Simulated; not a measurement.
`C[O][In]([F])[Cl]` + `CC[SiH](C)F` → `C[CH2][In]([F])[Cl]` + `CO[SiH](C)F`  (redistribution)

Isolated molecules relaxed with PBE0-D4/def2-TZVP; ΔE leaves out vibrations. CCSD(T)/CBS adds triple-zeta CCSD(T) − MP2 to the extrapolated MP2 energy (def2 sets, frozen cores). DFT in def2-TZVPP. B3LYP here is the variant with VWN-RPA as its local correlation; programs differ in this. HSE06 is defined as in plane-wave codes. def2 core potentials past Kr. For In outer-core shells are correlated without core-valence functions, which leaves a few kJ/mol of doubt a bond. One conformer a species, not always the lowest.

**Question.** Is it downhill or uphill in electronic energy at CCSD(T)/CBS, and by how much? (Best estimate.)

**Answer.** The program gave: Downhill: ΔE = -100.1 kJ/mol.

**Question.** What do these levels give: B3LYP-D4, r2SCAN0-D4, BHLYP-D4, PBE, BLYP, HSE06, LC-ωPBE, CCSD(T)/def2-SVP, HF/def2-TZVPP, SCS-MP2/def2-TZVPP, HF/def2-QZVPP, MP2/def2-QZVPP? (Best estimate.)

**Answer.** The program gave: B3LYP-D4 -102.8, r2SCAN0-D4 -105.0, BHLYP-D4 -107.7, PBE -95.3, BLYP -100.1, HSE06 -101.0, LC-ωPBE -95.2, CCSD(T)/def2-SVP -85.4, HF/def2-TZVPP -107.9, SCS-MP2/def2-TZVPP -104.0, HF/def2-QZVPP -107.7, MP2/def2-QZVPP -105.0 kJ/mol.

Largest T1 diagnostic among the species: 0.016.

From BLYP to BHLYP (50 % exact exchange), in def2-TZVPP and without D4, ΔE moves by −9.0 kJ/mol. Leaving LDA and LC-ωPBE aside and taking each functional with its dispersion term where it has one, the values, not all of them listed here, spread over 17.7 kJ/mol, from BHLYP-D4 to revPBE-D4. LDA lies −9.2 kJ/mol from PBE without D4. At CCSD(T), def2-SVP lies +14.7 kJ/mol from the extrapolated value and def2-TZVPP −1.6 kJ/mol.

Wall-clock times of runs on species here (8 to 14 atoms): revPBE-D4/def2-TZVPP single point (4 runs), 0.9 to 2.4 s each; PBE-D4/def2-TZVPP single point (4 runs), 1.1 to 2.9 s each; PBE0-D4/def2-TZVPP single point (4 runs), 1.3 to 4.8 s each; CCSD(T)/def2-SVP single point (4 runs), 2.4 to 10 s each; PBE0-D4/def2-TZVP relaxation (4 runs), 8 to 91 s each; CCSD(T)/def2-TZVPP single point (4 runs), 75 s to 5.2 min each. They ran on 4 threads of various AMD EPYC and Arm Neoverse processors. The hosts were shared, so the times are rough. The program was a development build.
